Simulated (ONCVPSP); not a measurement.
## Pseudopotential generation for iron (Fe): ONCV, PBE, scalar-relativistic.

iron (Fe), optimised norm-conserving Vanderbilt (ONCV), made with ONCVPSP 4.0.1 (PBE, scalar-relativistic). Core [Ar], reference 3d6 4s2. Waves: 4s: rc 1.80 bohr, ncon 4, nbas 7, qcut 3.6 1/bohr, 2 projectors, debl 3.8 Ha; p scattering state at 0.03 Ha: rc 1.65 bohr, ncon 4, nbas 8, qcut 4.7 1/bohr, 2 projectors, debl 1.5 Ha; 3d: rc 1.60 bohr, ncon 3, nbas 8, qcut 8.3 1/bohr, 2 projectors, debl 3.1 Ha; f scattering state at 0.04 Ha: rc 1.85 bohr, ncon 4, nbas 8, qcut 5.3 1/bohr, 2 projectors, debl 0.7 Ha. Local part: polynomial inside 1.35 bohr (lpopt 5, dvloc0 4 Ha). Core correction: polynomial model core, fcfact 0.55.

Task: Does the generator finish with these settings?

Result: No. ONCVPSP 4.0.1 stopped with "optimize: ERROR ps0norm > uunorm, code will stop": the continuity conditions at rc already need more norm inside rc than the all-electron wave has, so norm conservation cannot be met. It happened in the s channel.

Timing: the ONCVPSP run behind this lasted 0.36 s of wall time on one thread (processor not recorded).
